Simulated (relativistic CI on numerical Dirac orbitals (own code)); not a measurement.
Rn33+: sensitivity of the levels to the model

Base calculation: Dirac-Coulomb-Breit CI, separate exchange-only KLI orbitals for each configuration, model QED, unscaled Slater integrals.

Configuration list (outside the closed core [Ar] 3d10): 4s2.4p6.4d10.4f7, 4s2.4p6.4d9.4f8, 4s2.4p6.4d10.4f6.5s, 4s2.4p6.4d10.4f5.5s2, 4s2.4p6.4d10.4f6.5p, 4s2.4p5.4d10.4f8, 4s.4p6.4d10.4f8, 4s2.4p6.4d10.4f6.6s, 4p6.4d10.4f9. Levels of other configurations are missing.

Variants: (1) non-relativistic limit; (2) one mean potential for all configurations. Shifts of the energy above 4s2.4p6.4d10.4f7 8S°_7/2, in cm⁻¹, for the lowest level and the first level of each name with at least 55 % of one term (blank where a level changes its place among those of its configuration and J or its character, or is not in the variant):

```csv
Level,Base,Δ(1),Δ(2)
4s2.4p6.4d10.4f7 8S°_7/2,0.0,0.0,0.0
4s2.4p6.4d10.4f7 6I°_15/2,122825.2,-10245.3,+93.3
4s2.4p6.4d10.4f7 6D°_1/2,158749.7,-33592.0,-24.9
4s2.4p6.4d10.4f7 4N°_21/2,191304.1,-16710.4,+109.0
```

At this charge energies of transitions that change n are usually good to better than 1 %, and those within a shell (Δn = 0) to a few per cent. Terms inside the open d or f shell come out 10 to 20 % too wide with unscaled integrals.

Ionisation energy from the two ground configurations alone: base 1307.49 eV. The NIST ASD value (theoretical) is 1310 eV.

LS names give the leading component of a level, which can be under half, so a name can repeat, a term be missing and a line seem to break the LS rules.

Cost: 3 timed runs behind this took 7.8 to 9.9 s of wall time each, on one thread (processor not recorded).
